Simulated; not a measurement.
Reactions of H$_{7}$OPSi$_{2}$, SMILES `O[SiH2]P[SiH3]`.

Gas-phase electronic energies from the program, PBE0-D4/def2-TZVP geometries. CCSD(T)/CBS is the MP2 limit (def2-TZVPP, def2-QZVPP) plus CCSD(T) − MP2 in def2-TZVPP, frozen cores. This one scheme is used for every species. Functionals use def2-TZVPP. B3LYP here is the variant with VWN-RPA as its local correlation; programs differ in this. One conformer a species, not always the lowest.

```csv
reaction,MP2/CBS(def2) (kJ/mol),PBE-D4 (kJ/mol),B3LYP-D4 (kJ/mol),CCSD(T)/CBS(def2) (kJ/mol)
`O[SiH2]P[SiH3]` + `C=C[SiH](O)O` → `C=C[SiH](O)O[SiH2]O` + `[SiH3]P`,-97,-78,-102,-99
`O[SiH2]P[SiH3]` + SiH₄ → `[SiH3]P[SiH3]` + `O[SiH3]`,5,8,8,5
`O[SiH2]P[SiH3]` + H₂ → `[SiH3]P[SiH3]` + H₂O,74,64,70,67
`O[SiH2]P[SiH3]` → `OP[SiH3]` + `[SiH2]`,412,385,373,385
`O[SiH2]P[SiH3]` + H₂O → `O[SiH2]PO` + SiH₄,68,64,50,62
`O[SiH2]P[SiH3]` → `O[SiH]([SiH3])P`,38,24,27,31
`O[SiH2]P[SiH3]` + `CO[SiH](O)O` → `CO[SiH](O)O[SiH2]O` + `[SiH3]P`,-101,-81,-105,-103
`O[SiH2]P[SiH3]` + H₂S → `O[SiH2]PS` + SiH₄,20,21,17,22
`O[SiH2]P[SiH3]` + `F[SiH3]` → `F[SiH2]P[SiH3]` + `O[SiH3]`,7,6,6,6
`O[SiH2]P[SiH3]` → `O[SiH]` + `[SiH3]P`,235,216,207,215
```

Largest T1 diagnostic: 0.016, for `O[SiH]`.

Wall times of runs on species here: PBE0-D4/def2-TZVP vibrational analysis (16 runs), 0.15 s to 3.6 min each. They ran on 2 to 4 threads of various Arm Neoverse and Intel Xeon processors (where recorded). Some shared hosts; development build.
